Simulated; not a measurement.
Problem. All-electron atom: Lr4+ in [Rn] 5f13. Method: scalar-relativistic Kohn-Sham, BLYP, spin-polarised, spherical densities, finite nucleus; open shells are filled with parallel spins first (spin-orbit coupling, left out, can overturn this in heavy ions); Fermi nuclear charge, rms radius 5.95 fm (estimated from 0.836 A^(1/3) + 0.57 fm); computed with a radial shooting solver on a logarithmic mesh with Libxc functionals. Some entries of the table are withheld. Estimate them.

orbital,occ.,eigenvalue (hartree),<r> (bohr),<r^2> (bohr^2)
1s down,1,-5652.189,0.01143,0.0001869
1s up,1,-5652.189,0.01143,0.0001869
2s up,1,-1107.299,0.04790,0.002747
2s down,1,-1107.298,0.04790,0.002747
2p up,3,-877.4807,0.04633,0.002640
2p down,3,-877.4804,0.04633,0.002640
3s up,1,-290.4927,0.1241,0.01768
3s down,1,-290.4864,0.1241,0.01768
3p up,3,-228.2692,0.1312,0.01999
3p down,3,-228.2624,0.1312,0.01999
3d up,5,-183.4938,0.1201,0.01685
3d down,5,-183.4883,0.1201,0.01685
4s up,1,-79.85149,0.2658,0.07975
4s down,1,-79.84741,0.2658,0.07975
4p up,3,-59.62866,0.2917,0.09657
4p down,3,-59.62532,0.2917,0.09657
4d up,5,-42.56471,0.3012,0.1042
4d down,5,-42.56094,0.3012,0.1042
4f up,7,-25.64587,0.2897,0.09721
4f down,7,-25.63981,0.2897,0.09720
5s up,1,-19.94003,0.5351,0.3201
5s down,1,-19.92184,0.5349,0.3199
5p up,3,-13.38723,0.6098,0.4174
5p down,3,-13.36449,0.6097,0.4171
5d up,5,-7.44892,0.7002,0.5564
5d down,5,-7.42370,0.7001,0.5563
6s up,1,-4.16188,1.156,1.491
6s down,1,-4.14263,1.158,1.495
6p up,3,-2.59272,(1),2.336
6p down,3,-2.57975,(2),2.346
5f up,7,-2.02930,0.9509,1.079
5f down,6,-2.00573,0.9533,1.086

Solution. 
(1) 6p up <r> (bohr): 1.444
(2) 6p down <r> (bohr): 1.447

Cost: the calculation behind this needed 0.45 s of wall time on one thread (processor not recorded).
